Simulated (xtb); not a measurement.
Input for xtb, with BrCl set to a triplet, an excited state (the ground state is a singlet):
```
$ xtb mol.xyz --gfn 1 --chrg 0 --uhf 2 --json

# file mol.xyz
2

Cl     1.06790000     0.00000000     0.00000000
Br    -1.06790000     0.00000000     0.00000000
```

Problem. What partial charges in atom order does xtb with GFN1-xTB give?

Solution. Cl1 0.02, Br2 -0.02

Problem. What total energy does GFN1-xTB give?

Solution. -8.0043 Eh

Problem. Give the dipole moment at the level GFN1-xTB.

Solution. 0.65 D
